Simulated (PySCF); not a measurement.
**Am⁶⁶⁺: ionisation energy**

Am⁶⁶⁺ [Ar] 3d10 4s1 (2S) → Am⁶⁷⁺ [Ar] 3d10 (1S), as a difference of total energies. Computed with PySCF 2.14 in an even-tempered Gaussian basis (17 s from 11 bohr⁻², ratio 2.5; 14 p from 14 bohr⁻², ratio 2.5; 7 d from 26 bohr⁻², ratio 2.5; 4 f from 63 bohr⁻², ratio 2.7; 4 g from 95 bohr⁻², ratio 2.7), with the spin-free X2C one-electron Hamiltonian (Gaussian nucleus). Correlated levels: outer shells: [Ne] frozen; virtual orbitals above 40 to 60 times the deepest correlated orbital energy dropped. The calculations carry no spin-orbit coupling.

| method | ionisation energy (eV) |
| --- | --- |
| UHF | 5038.6 |
| LDA | 5048.9 |
| PBE | 5051.3 |
| PBE0 | 5048.3 |
| r2SCAN | 5042.4 |
| revPBE | 5050.0 |
| M06 | 5043.5 |
| MP2 (outer shells) | 5040.2 |
| SCS-MP2 (outer shells) | 5039.9 |

Breit and QED terms and the two-electron picture change are absent.

For comparison: 5050 ± 40 eV (theoretical estimate listed by NIST; NIST Atomic Spectra Database, ionization energies).
